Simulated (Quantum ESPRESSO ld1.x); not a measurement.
Results of a calculation; reference values are marked as such.
Species: the californium ion Cf3+. Configuration: [Rn] 5f9. Code: ld1.x of Quantum ESPRESSO 7.5. Model: scalar-relativistic Kohn-Sham, LDA (Slater exchange, Perdew-Zunger correlation), spin-polarised, spherical densities, point nucleus; open shells are filled with parallel spins first.

X-ray form factor f0, the Fourier transform of the density (f0(0) = 95):

| sin(theta)/lambda (1/angstrom) | f0 (electrons) |
|---|---|
| 0.05 | 94.107 |
| 0.1 | 91.582 |
| 0.15 | 87.826 |
| 0.2 | 83.349 |
| 0.25 | 78.626 |
| 0.3 | 74.007 |
| 0.4 | 65.769 |
| 0.5 | 59.038 |
| 0.6 | 53.502 |
| 0.8 | 44.809 |
| 1 | 38.269 |
| 1.25 | 32.008 |
| 1.5 | 26.987 |
| 2 | 19.540 |

Cost: the calculation behind this took 1.1 s (wall time) on one thread (processor not recorded).
